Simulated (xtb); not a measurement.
xtb input:

```bash
xtb mol.xyz --gfnff --opt tight --chrg 0 --uhf 1
```
mol.xyz:
```
2

Ir    -0.00000000    -0.00000000    -0.11859591
C      0.00000000     0.00000000     1.52198079
```

### Question
Predict the final energy.

### Answer
-0.16172 Eh (GFN-FF).
